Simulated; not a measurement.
HSi, charge +1, singlet, geometry from GFN2-xTB (a state made from the parent by changing its charge).

The program was given this input:
Input:
```yaml
crystal:
  periodic: [false, false, false]
  atoms:
    - {symbol: Si, position_ang: [-0.00000000, -0.00000000, -0.10010527]}
    - {symbol: H, position_ang: [0.00000000, 0.00000000, 1.40147376]}
basis:
  gaussian:
    orbitals: aug-cc-pVDZ
hamiltonian:
  xc: b3lyp5
total_charge: 1
accuracy: high
```

Problem. What does this run give for the number of basis functions, total energy?

Solution. 
```json
{
 "number_of_basis_functions": "36",
 "total_energy": "-289.6588 Eh"
}
```
